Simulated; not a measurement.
Input (HF/def2-TZVP) for the proton-bound dimer N₂···H⁺···N₂. The start is linear with the proton midway (D∞h), and the relaxation keeps that symmetry. No frequencies are computed, so the end point may be a saddle for moving the proton off centre rather than a minimum:

Input:
```yaml
crystal:
  periodic: [false, false, false]
  atoms:
    - {symbol: N, position_ang: [-0.00000000, -0.00000000, -2.37005482]}
    - {symbol: N, position_ang: [-0.00000000, -0.00000000, -1.28238829]}
    - {symbol: H, position_ang: [0.00000000, 0.00000000, 0.00000000]}
    - {symbol: N, position_ang: [0.00000000, 0.00000000, 1.28238829]}
    - {symbol: N, position_ang: [0.00000000, 0.00000000, 2.37005482]}
basis:
  gaussian:
    orbitals: def2-TZVP
hamiltonian:
  xc: {name: HF}
total_charge: 1
relax: {f_tol: 0.003, max_steps: 100}
```

End of the output:

```
reference -5937.34510973 eV, -218.1934083055 hartree; 14, 14 occupied and 116, 116 virtual orbitals, 772 factors
relax step   4: F+E_penalty+E_count = -5937.34510973 eV  Δ(F+E_penalty+E_count) = -4.570e-5 eV  max|allowed force component| = 2.059e-3 eV/Å  Δτ_max = 0.0010 Å  (30 SCF iters, accepted)
integrals: 0.03 GiB planned
772 factors; their error is unknown
mean field: 0.22 GiB planned
mean field -5937.34510973 eV, -218.1934083055 hartree, gradient 1.7e-5 eV, S^2 0.000000; 1 other end points of the search recorded, 0 dependent functions left out
the calculation of the forces begins
reference -5937.34510973 eV, -218.1934083055 hartree; 14, 14 occupied and 116, 116 virtual orbitals, 772 factors
Total energy: -5937.34510973 eV, -218.1934083055 hartree
Atom 0 at    -0.000000    -0.000000    -2.337000 Å, force    -0.000000    -0.000000     0.002059 eV/Å
Atom 1 at     0.000000    -0.000000    -1.274954 Å, force     0.000000     0.000000     0.000929 eV/Å
Atom 2 at     0.000000     0.000000     0.000000 Å, force    -0.000000    -0.000000    -0.000000 eV/Å
Atom 3 at     0.000000    -0.000000     1.274954 Å, force     0.000000     0.000000    -0.000929 eV/Å
Atom 4 at    -0.000000    -0.000000     2.337000 Å, force    -0.000000    -0.000000    -0.002059 eV/Å
Dipole moment:     0.000000    -0.000000     0.000000 e Å
```
